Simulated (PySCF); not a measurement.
Computed properties of C₂H₉NSi₃, SMILES N#C[C@H]([SiH3])[SiH2][SiH3]

C₂H₉NSi₃, SMILES N#C[C@H]([SiH3])[SiH2][SiH3]. The structure is a stationary point at ωB97X-D3(BJ)/def2-SVP. The structure was generated by enumeration; whether it is a known compound was not checked. Other conformers were not sampled. All values are computed for the isolated molecule unless a solvent is named; none is compared with measurement here.

**Structure.** All 39 harmonic modes at ωB97X-D3(BJ)/def2-SVP (PySCF) are real, so it is a minimum. With heavy atoms numbered as in [N:1]#[C:2][C@H:3]([SiH3:4])[SiH2:5][SiH3:6], the shortest bond between them is N1–C2 at 1.158 Å and the longest Si5–Si6 at 2.335 Å.

**Vibrations.** The strongest infrared lines (harmonic, unscaled, degenerate partners summed) lie at 812 cm⁻¹ (227 km/mol, H 72 %, C 21 %), 833 cm⁻¹ (137 km/mol, C 48 %, H 39 %, Si 12 %), 777 cm⁻¹ (125 km/mol, H 70 %, C 18 %, Si 11 %). The softest mode is at 30 cm⁻¹ and the zero-point energy is 59.3 kcal/mol.

**Electronic structure.** r2SCAN/def2-TZVP (PySCF) places the frontier levels at -7.45 and -1.15 eV, a gap of 6.30 eV, and gives a dipole moment of 3.73 D and a mean polarisability of 110.9 bohr³. PBE/def2-TZVP (PySCF) at the same geometry gives -7.20 and -1.42 eV, so its gap is 0.52 eV narrower. An orbital gap is neither the optical nor the fundamental gap.

**Excitations.** TDA-M06-2X/def2-SVPD (PySCF) has S1 at 6.71 eV (185 nm, f = 0.001, dark); the most intense of the 6 singlets computed lies at 7.60 eV (f = 0.09). T1 (TDA) is at 6.20 eV, 0.51 eV under S1. TDA-PBE/def2-SVPD (PySCF) puts S1 at 6.10 eV. No vertical singlet excitation falls in the visible range (under 3.1 eV).

**NMR.** GIAO shifts at HF/pcSseg-1 (PySCF) (non-relativistic, atoms alike by connectivity averaged): ¹³C from -12.4 to 132.0 ppm against TMS; ¹H from 0.8 to 4.2 ppm against TMS; ²⁹Si from -93.7 to -51.1 ppm against TMS.
